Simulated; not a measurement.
Values are calculated unless marked as measured or tabulated.
Pa III, 89 electrons, occupied as [Rn] 5f2 6d1.

Code: a radial shooting solver on a logarithmic mesh with Libxc functionals. Model: Dirac Kohn-Sham, BP86, spin-unpolarised, spherical densities, point nucleus; open shells fill j = l - 1/2 first.

Energy parts (hartree):
part                       energy
total                 -27304.1447
kinetic                33312.8363
electron-nucleus      -70309.3909
Hartree                10164.0472
exchange-correlation    -471.6373

Orbitals (lengths in bohr, moments of r in powers of bohr; r(90%) holds 90 % of the orbital's charge):
orbital  occ.  eigenvalue (hartree)   <1/r>  r(90%)       <r^4>  small-component weight
1s1/2       2             -4145.992   120.7  0.0256   2.070e-07                1.24e-01
2s1/2       2             -771.3996   30.42  0.0908  0.00002827                2.93e-02
2p1/2       2             -743.4264   30.30  0.0788  0.00001624                2.94e-02
2p3/2       4             -610.0704   22.50  0.0922  0.00003016                2.49e-02
3s1/2       2             -194.2963   11.07   0.221    0.001007                1.00e-02
3p1/2       2             -181.6204   10.96   0.213   0.0008567                9.97e-03
3p3/2       4             -150.9844   8.903   0.238    0.001345                8.67e-03
3d3/2       4             -130.8965   8.806   0.213   0.0008546                8.56e-03
3d5/2       6             -124.6498   8.386   0.220   0.0009730                8.23e-03
4s1/2       2             -49.46627   4.739   0.466     0.02059                3.62e-03
4p1/2       2             -43.78164   4.624   0.470     0.02106                3.51e-03
4p3/2       4             -35.84104   3.916   0.521     0.03182                3.01e-03
4d3/2       4             -26.78336   3.735   0.531     0.03371                2.80e-03
4d5/2       6             -25.31979   3.587   0.546     0.03782                2.68e-03
4f5/2       6             -13.43145   3.315   0.559     0.04149                2.34e-03
4f7/2       8             -13.05420   3.260   0.567     0.04389                2.29e-03
5s1/2       2             -11.23924   2.091   0.964      0.3811                1.14e-03
5p1/2       2              -9.05751   1.977    1.01      0.4627                1.05e-03
5p3/2       4              -7.21003   1.716    1.13      0.7064                8.81e-04
5d3/2       4              -4.02732   1.491    1.30       1.240                6.91e-04
5d5/2       6              -3.75527   1.436    1.34       1.409                6.54e-04
6s1/2       2              -2.13642  0.8789    2.15       9.344                2.75e-04
6p1/2       2              -1.51407  0.7761    2.43       15.26                2.19e-04
6p3/2       4              -1.21266  0.6703    2.76       25.31                1.70e-04
5f5/2       2              -0.55830  0.8769    2.50       18.44                2.66e-04
7s1/2       0              -0.53491  0.3564    5.05       283.1                5.36e-05
5f7/2       0              -0.53196  0.8532    2.58       20.97                2.53e-04
6d3/2       1              -0.52703  0.4615    4.07       117.1                8.07e-05
6d5/2       0              -0.50342  0.4437    4.22       134.8                7.50e-05
7p1/2       0              -0.39485  0.3012    6.01       561.8                3.94e-05
7p3/2       0              -0.34762  0.2694    6.69       860.2                3.28e-05

The highest occupied level is 6d3/2 at -14.341 eV. The configuration is held as typed, so some empty levels lie below it. For comparison, the ionisation energy in NIST's Atomic Spectra Database is 18.6 eV (semi-empirical). In exact Kohn-Sham theory the highest level is minus the ionisation energy, but local and semilocal functionals leave it too shallow, through self-interaction and a potential that decays too fast; potentials with the right tail come closer. Summed over all electrons, <r^2> = 62.07 bohr^2, which gives a Langevin (diamagnetic) susceptibility term of -49.2 x 10^-6 cm^3/mol. The density falls to 0.001 e/bohr^3 at r = 4.08 bohr.

Beside tabulated values, note that spin-unpolarised runs miss the spin-polarisation part of the exchange energy of open shells.

The run behind this took 0.28 s on one thread (processor not recorded).
